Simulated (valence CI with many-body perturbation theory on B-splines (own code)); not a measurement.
Db⁹⁰⁺: electric-dipole lines

Computed by valence CI with perturbative core correlation (CI+MBPT): five valence electrons over a frozen Dirac-Fock core [Ne], a basis of 11 s, 11 p, 10 d, 8 f, 5 g, 2 h functions for each j, with the one-electron correlation potential Σ1, the two-electron term Σ2, the three-electron term Σ3, Breit, model QED; selected CI, second order for the rest, scaled by the run's own slope (own B-spline code, finite nucleus).

The last digits are not significant, and no measured levels were compared; by estimate large intervals hold to a few tenths of a per cent, small ones and those within an open d or f shell to about a per cent. Among the levels kept, up to 3800 cm⁻¹ of a level comes from second order outside the variational space, and about a tenth of that is noise between levels of different J, which matters for small intervals.

Lines 201 to 250 of 572 in falling wavelength, among levels below 5483.6 eV, chosen from the strongest by gf and those to the six lowest levels. Wavelengths and rates use the calculated energies. Electric multipoles are in the length gauge, E1 and E2 with the static RPA response of the core. Weak lines are less certain than strong ones. Lines between different terms over intervals too small for the method are left out, as are lines whose strength nearly cancels. The highest levels of a list are the least certain.

Levels are named by their leading jj configuration (3d3/2^4 stands for four electrons in 3d with j = 3/2), which in mixed levels can hold well under half, so a name can repeat and another be missing. Letters in brackets count levels of one name in rising energy.

```tsv
λ vac (nm)	Upper	Lower	A (s⁻¹)	log gf	Branch %
0.5277	(3s 3p1/2 3p3/2^2 3d3/2) J=3/2 [a]	(3s^2 3p1/2 3p3/2 3d3/2) J=3/2 [a]	6.81e+12	-0.94	53.5
0.5277	(3s 3p1/2 3p3/2^2 3d5/2) J=7/2 [a]	(3s^2 3p1/2 3p3/2 3d5/2) J=7/2 [a]	1.01e+13	-0.47	57.9
0.5268	(3s 3p1/2 3p3/2^2 3d3/2) J=3/2 [e]	(3s^2 3p1/2 3p3/2 3d3/2) J=1/2 [c]	9.63e+12	-0.80	7.7
0.5265	(3p1/2^2 3p3/2^2 3d3/2) J=7/2	(3s 3p1/2^2 3p3/2 3d3/2) J=5/2 [b]	5.15e+12	-0.77	10.1
0.5263	(3s 3p1/2 3p3/2^2 3d3/2) J=5/2 [a]	(3s^2 3p1/2 3p3/2 3d3/2) J=5/2 [a]	4.09e+12	-0.99	24.6
0.5256	(3s 3p1/2 3p3/2^2 3d5/2) J=7/2 [b]	(3s^2 3p1/2 3p3/2 3d5/2) J=7/2 [b]	2.11e+12	-1.15	10.1
0.5254	(3s 3p1/2 3p3/2^3) J=3/2 [a]	(3s^2 3p1/2 3p3/2^2) J=5/2	6.07e+11	-2.00	2.4
0.5248	(3s 3p1/2 3p3/2^2 3d5/2) J=1/2 [a]	(3s^2 3p1/2 3p3/2 3d5/2) J=3/2 [a]	1.42e+13	-0.93	76.1
0.5248	(3s 3p1/2 3p3/2^2 3d5/2) J=11/2	(3s^2 3p1/2 3p3/2 3d5/2) J=9/2	1.13e+13	-0.25	99.1
0.5246	(3s 3p1/2^2 3p3/2 3d3/2) J=5/2 [a]	(3s^2 3p1/2^2 3d3/2) J=3/2	2.51e+11	-2.21	69.4
0.5242	(3s 3p1/2 3p3/2^2 3d5/2) J=9/2 [b]	(3s^2 3p1/2 3p3/2 3d5/2) J=9/2	8.23e+12	-0.47	57.9
0.5241	(3s 3p1/2 3p3/2^2 3d5/2) J=7/2 [b]	(3s^2 3p1/2 3p3/2 3d5/2) J=5/2 [b]	6.00e+12	-0.70	28.7
0.5241	(3s 3p1/2^2 3p3/2 3d3/2) J=3/2 [a]	(3s^2 3p1/2^2 3d3/2) J=3/2	1.62e+12	-1.57	92.0
0.5239	(3s 3p1/2 3p3/2^2 3d3/2) J=5/2 [a]	(3s^2 3p1/2 3p3/2 3d3/2) J=3/2 [a]	7.87e+12	-0.71	47.4
0.5237	(3s 3p1/2^2 3p3/2 3d5/2) J=5/2	(3s^2 3p1/2^2 3d5/2) J=5/2	5.84e+12	-0.84	78.8
0.5235	(3s 3p1/2^2 3p3/2^2) J=5/2	(3s^2 3p1/2^2 3p3/2) J=3/2	8.06e+12	-0.70	99.1
0.5234	(3s 3p1/2 3p3/2^2 3d5/2) J=9/2 [c]	(3s^2 3p1/2 3p3/2 3d5/2) J=7/2 [b]	1.21e+13	-0.30	39.6
0.5229	(3s 3p1/2 3p3/2^2 3d3/2) J=5/2 [e]	(3s^2 3p1/2 3p3/2 3d3/2) J=3/2 [c]	8.94e+12	-0.66	7.8
0.5229	(3s 3p1/2^2 3p3/2 3d3/2) J=1/2 [a]	(3s^2 3p1/2^2 3d3/2) J=3/2	2.62e+11	-2.67	70.6
0.5223	(3s 3p1/2 3p3/2^2 3d3/2) J=7/2 [a]	(3s^2 3p1/2 3p3/2 3d3/2) J=5/2 [a]	1.96e+13	-0.19	74.2
0.5220	(3s 3p1/2 3p3/2^2 3d3/2) J=7/2 [c]	(3s^2 3p1/2 3p3/2 3d3/2) J=5/2 [b]	2.71e+13	-0.05	25.1
0.5219	(3s 3p1/2 3p3/2^3) J=3/2 [a]	(3s^2 3p1/2 3p3/2^2) J=3/2	2.34e+13	-0.42	93.7
0.5219	(3s 3p1/2 3p3/2 3d3/2^2) J=3/2 [g]	(3s^2 3p1/2 3d3/2^2) J=3/2	1.14e+13	-0.73	7.7
0.5218	(3s 3p1/2 3p3/2^2 3d5/2) J=3/2 [b]	(3s^2 3p1/2 3p3/2 3d5/2) J=5/2 [b]	6.37e+12	-0.98	25.9
0.5215	(3s 3p1/2 3p3/2^2 3d3/2) J=9/2	(3s^2 3p1/2 3p3/2 3d3/2) J=7/2	2.13e+13	-0.06	98.7
0.5214	(3s 3p1/2^2 3p3/2 3d5/2) J=7/2 [a]	(3s^2 3p1/2^2 3d5/2) J=5/2	8.91e+11	-1.54	27.2
0.5213	(3s 3p1/2 3p3/2^2 3d5/2) J=5/2 [d]	(3s^2 3p1/2 3p3/2 3d5/2) J=3/2 [b]	3.90e+12	-1.02	20.1
0.5213	(3s 3p1/2 3p3/2^2 3d3/2) J=3/2 [f]	(3s^2 3p1/2 3p3/2 3d3/2) J=3/2 [c]	4.14e+12	-1.17	4.2
0.5212	(3s 3p1/2 3p3/2^2 3d5/2) J=7/2 [c]	(3s^2 3p1/2 3p3/2 3d5/2) J=5/2 [b]	1.09e+13	-0.45	35.9
0.5206	(3s 3p1/2 3p3/2^2 3d5/2) J=3/2 [c]	(3s^2 3p1/2 3p3/2 3d5/2) J=1/2	1.25e+13	-0.69	60.2
0.5204	(3s 3p1/2 3p3/2^2 3d5/2) J=5/2 [a]	(3s^2 3p1/2 3p3/2 3d5/2) J=3/2 [a]	1.08e+13	-0.58	56.8
0.5203	(3s 3p1/2 3p3/2^2 3d5/2) J=5/2 [c]	(3s^2 3p1/2 3p3/2 3d5/2) J=5/2 [b]	1.22e+13	-0.53	32.1
0.5203	(3p1/2^2 3p3/2^2 3d3/2) J=1/2	(3s 3p1/2^2 3p3/2 3d3/2) J=1/2 [b]	2.22e+13	-0.74	53.4
0.5199	(3s 3p1/2 3p3/2^2 3d3/2) J=1/2 [c]	(3s^2 3p1/2 3p3/2 3d3/2) J=3/2 [c]	1.24e+13	-1.00	9.7
0.5198	(3s 3p1/2^2 3p3/2 3d5/2) J=3/2 [a]	(3s^2 3p1/2^2 3d5/2) J=5/2	4.11e+12	-1.18	68.5
0.5197	(3s 3p1/2 3p3/2 3d3/2^2) J=3/2 [g]	(3s^2 3p1/2 3d3/2^2) J=1/2	7.95e+12	-0.89	5.4
0.5195	(3s^2 3p3/2 3d3/2^2) J=3/2 [a]	(3s^2 3p1/2 3p3/2 3d3/2) J=3/2 [c]	1.27e+13	-0.69	7.5
0.5193	(3s 3p1/2 3p3/2^2 3d3/2) J=3/2 [b]	(3s^2 3p1/2 3p3/2 3d3/2) J=3/2 [b]	7.64e+12	-0.91	19.7
0.5193	(3s 3p1/2 3p3/2^2 3d5/2) J=3/2 [a]	(3s^2 3p1/2 3p3/2 3d5/2) J=5/2 [a]	1.86e+13	-0.52	74.7
0.5191	(3s 3p1/2 3p3/2^2 3d5/2) J=7/2 [b]	(3s^2 3p1/2 3p3/2 3d5/2) J=5/2 [a]	9.24e+12	-0.52	44.2
0.5190	(3s 3p1/2 3p3/2^2 3d5/2) J=5/2 [b]	(3s^2 3p1/2 3p3/2 3d5/2) J=5/2 [a]	4.42e+12	-0.97	17.6
0.5188	(3s 3p1/2 3p3/2^2 3d3/2) J=3/2 [b]	(3s^2 3p1/2 3p3/2 3d3/2) J=1/2 [b]	8.83e+12	-0.85	22.8
0.5188	(3s 3p1/2 3p3/2^2 3d5/2) J=5/2 [e]	(3s^2 3p1/2 3p3/2 3d5/2) J=3/2 [b]	1.46e+13	-0.45	40.6
0.5186	(3s 3p1/2 3p3/2^2 3d5/2) J=1/2 [c]	(3s^2 3p1/2 3p3/2 3d5/2) J=1/2	1.09e+13	-1.06	36.0
0.5184	(3s 3p1/2 3p3/2^3) J=1/2	(3s^2 3p1/2 3p3/2^2) J=1/2	2.53e+13	-0.69	71.5
0.5182	(3s 3p1/2 3p3/2^2 3d5/2) J=5/2 [d]	(3s^2 3p1/2 3p3/2 3d5/2) J=7/2 [b]	8.95e+12	-0.67	46.1
0.5182	(3s 3p1/2 3p3/2^2 3d3/2) J=1/2 [c]	(3s^2 3p1/2 3p3/2 3d3/2) J=1/2 [c]	3.39e+13	-0.56	26.5
0.5181	(3s 3p1/2 3p3/2^3) J=5/2	(3s^2 3p1/2 3p3/2^2) J=5/2	2.72e+13	-0.18	99.2
0.5178	(3s 3p1/2 3p3/2^2 3d5/2) J=1/2 [c]	(3s^2 3p1/2 3p3/2 3d5/2) J=3/2 [b]	1.55e+13	-0.90	51.4
0.5178	(3s 3p1/2 3p3/2^2 3d5/2) J=5/2 [b]	(3s^2 3p1/2 3p3/2 3d5/2) J=3/2 [a]	5.35e+12	-0.89	21.3
```

The run behind this took 2 min of wall time on one thread of Arm Neoverse V2. The host was shared with other jobs.
